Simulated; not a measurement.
**The atomisation energy (no zero-point term) down a group: B to In**

Gas-phase molecules, one atom swapped for its congeners: C2H10BN `[BH3-][NH+](C)C`; C2H10AlN `C[NH+](C)[AlH3-]`; C2H10GaN `C[NH+](C)[GaH3-]`; C2H10InN `C[NH+](C)[InH3-]`. All are singlets with charge 0.

Shapes, held fixed at every level: PBE0-D4/def2-TZVP. Programs: an electronic-structure code. Values in eV.

```csv
level,C2H10BN,C2H10AlN,C2H10InN
PBE-D4/def2-TZVPP,52.39,48.78,46.66
PBE0-D4/def2-TZVPP,51.83,48.33,46.20
wB97M-V/def2-TZVPP,51.92,48.66,46.56
wB97X-V/def2-TZVPP,51.82,48.70,46.60
CCSD/def2-TZVPP,50.03,46.99,44.93
CCSD(T)/def2-TZVPP,50.58,47.47,45.44
```

Problem. Estimate the column for C2H10GaN from its neighbours.

Solution. The mean of the neighbours at CCSD(T)/def2-TZVPP is 46.45 eV, against 46.76 from the run: the member lies nearer Al. All rows: PBE-D4/def2-TZVPP 47.92; PBE0-D4/def2-TZVPP 47.46; wB97M-V/def2-TZVPP 47.66; wB97X-V/def2-TZVPP 47.78; CCSD/def2-TZVPP 46.25; CCSD(T)/def2-TZVPP 46.76 eV. At CCSD(T)/def2-TZVPP the atomisation energy falls at every step, from 50.58 to 45.44 eV. Every level shows the same order. For atoms past krypton def2 sets carry core potentials with scalar relativity. Relativity is left out for Ga. Outer-core shells of Ga, In are correlated in most correlated rows, in sets that cover them unevenly. Spin-orbit coupling, which grows down the group, is left out (summed over each molecule's free atoms 0.01, 0.02, 0.08, 0.19 eV). Coupled cluster in double- or triple-zeta sets underbinds by a few per cent against its basis-set limit. CCSD also lacks the triples, which bind further.

Timing: 20 timed runs behind this (inputs of 14 atoms) needed 2.3 s to 6.4 min of wall time each (median 8.8 s), on 4 threads of Arm Neoverse V1 or Arm Neoverse V2 (where recorded). Of these: PBE-D4/def2-TZVPP single point (4 runs), 2.3 to 6.5 s each; CCSD(T)/def2-TZVPP single point (4 runs), 2 to 6.4 min each. Each time covers all that its run computed. Some hosts were shared with other jobs. The program was a development build.
